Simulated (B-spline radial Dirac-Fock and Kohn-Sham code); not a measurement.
Binding energies of At⁷⁷⁺ at several levels of theory

System: At⁷⁷⁺, configuration [He] 2s2 2p4.

The density-functional columns are spherical, spin-unpolarised Dirac-Kohn-Sham results without Breit or QED terms: −ε is minus the orbital energy of the initial state and ΔSCF the difference of two total energies. The reference in the last column comes from multi-electron Dirac-Fock with separately optimised hole states, Breit and Lamb-shift corrections added in first order. All numbers are from a B-spline atomic structure program, in eV; a selection of levels is shown. The Kohn-Sham columns are given as differences from the reference. For the 1s level of heavy atoms much of the gap between ΔSCF and the reference is the Breit and QED part, -521.3 eV here; for other levels the error of the functional can be larger.

| level | LDA −ε − DF | LDA ΔSCF − DF | Dirac-Fock |
| --- | --- | --- | --- |
| 1s | -217.9 | +536.2 | 104389.4 |
| 2s | -153.4 | +34.1 | 25215.3 |
| 2p | -155.7 | +52.2 | 22938.2 |

Values without a named source are computed, but for edge energies of neutral atoms, which are taken from tables.
